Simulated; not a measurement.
An input meant for the cluster Sn₂F₃ (charge 0, doublet).

```yaml
crystal:
  periodic: [false, false, false]
  atoms:
    - {symbol: Sn, position_ang: [1.238533, 1.669732, 0.031247]}
    - {symbol: Sn, position_ang: [-0.701293, -1.131351, -0.559576]}
    - {symbol: F, position_ang: [1.298173, -0.500046, -0.150986]}
    - {symbol: F, position_ang: [-0.714109, 1.002176, -0.666071]}
    - {symbol: F, position_ang: [-1.121304, -1.040510, 1.345396]}
basis:
  gaussian: {orbitals: def2-SVP}
magnetization: {spin_polarized: true, initial_magnetization: 9}
hamiltonian: {xc: {name: B3LYP}, dispersion: d3bj}
```

```sh
$ dft run in.yaml --threads 4 --pin off --events-out ev --progress --plain --max-ram 4787MiB
```

Output, abridged:

```
Functional definition: B3LYP
1064 factors; integrals over basis functions are off by at most 2.6e-4 eV
mean field evaluation 1: about -19779.7909 eV, gradient 3.6e1 eV
mean field evaluation 2: about -19740.4836 eV, gradient 1.0e2 eV
mean field evaluation 4: about -19784.4735 eV, gradient 2.6e1 eV
mean field evaluation 8: about -19786.4649 eV, gradient 1.9e1 eV
mean field evaluation 16: about -19788.4429 eV, gradient 6.5e-1 eV
mean field evaluation 32: about -19788.4637 eV, gradient 7.6e-3 eV
mean field evaluation 64: about -19788.4633 eV, gradient 1.6e-2 eV
mean field -19788.46371104 eV, -727.2126282784 hartree, gradient 9.2e-6 eV, S^2 24.759967; 6 other end points of the search recorded, 0 dependent functions left out
reference -19788.46395406 eV, -727.2126372092 hartree; 40, 31 occupied and 54, 63 virtual orbitals, 1064 factors
Total energy: -19788.71922899 eV, -727.2220183898 hartree
```

In this input the spin is set far too high (9 unpaired electrons typed, 1 in the doublet as meant). The run converged. The result belongs to that input, not to the species as meant.

In the def2 sets Sn takes a core potential; there is no spin–orbit coupling. B3LYP takes the VWN-RPA correlation.

Timing: the run behind this (5 atoms in its input) took 17 s of wall time on 4 threads of Arm Neoverse V2. The host was shared, and the program was a development build.
